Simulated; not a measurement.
Results of a calculation; reference values are marked as such.
Polarisability of the holmium ion Ho6+, [Kr] 4d10 4f9 5s2 5p4, at imaginary frequency. Code: a radial shooting solver on a logarithmic mesh with Libxc functionals. Model: scalar-relativistic Kohn-Sham, LDA (Slater exchange, Perdew-Wang correlation), spin-unpolarised, spherical densities, finite nucleus; Fermi nuclear charge, rms radius 5.2022 fm. Response by self-consistent Sternheimer equations with the Hartree and adiabatic LDA kernel, the relativistic mass of each level held fixed and spin-orbit coupling left out.

w (hartree)  alpha1(iw) (bohr^3)
0.00266                    2.728
0.0143                     2.728
0.0360                     2.726
0.0697                     2.723
0.118                      2.714
0.186                      2.693
0.280                      2.650
0.413                      2.566
0.605                      2.408
0.892                      2.135
1.35                       1.715
2.12                       1.189
3.59                      0.6811
6.94                      0.3011
17.5                     0.07874

Static values: alpha1 = 2.728 bohr^3 (0.4042 angstrom^3; uncoupled 4.789). C6 = 10.66, triple-dipole C9 = 20.43 atomic units. One-pole (London) frequency 4 C6 / (3 alpha1^2) = 1.911 hartree, against 3.333 for minus the highest occupied eigenvalue.

Time and hardware: the run behind this took 0.61 s of wall time on one thread (processor not recorded).
